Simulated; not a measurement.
The numbers below are computed, except where a source is named.
I IV, 50 electrons, occupied as [Kr] 4d10 5s2 5p2 (the NIST ground configuration). Level of theory: Dirac Kohn-Sham, LDA (Slater exchange, Perdew-Wang correlation), spin-unpolarised, spherical densities, point nucleus; open shells are shared between the two j in proportion to 2j + 1 (a radial shooting solver on a logarithmic mesh with Libxc functionals).

Normalised radial functions P(r) = r R(r) (large component), r in bohr:

r           5d3/2
0.004741   0.0001
0.007303   0.0003
0.01134    0.0009
0.01761    0.0029
0.02712    0.0087
0.04211    0.0245
0.06538    0.0609
0.1015     0.1249
0.1564     0.1869
0.2428     0.1530
0.377     -0.0604
0.5807    -0.2918
0.9017    -0.2055
1.4        0.2381
2.174      0.6339
3.348      0.5604
5.199      0.1899
8.073      0.0178

5d3/2 (empty): eigenvalue -19.321 eV, 2 radial nodes at r = 0.342, 1.13 bohr, <r> = 2.87 bohr, 90 % of the charge inside 4.20 bohr.

Run time: the calculation behind this took 0.19 s of wall time on one thread (processor not recorded).
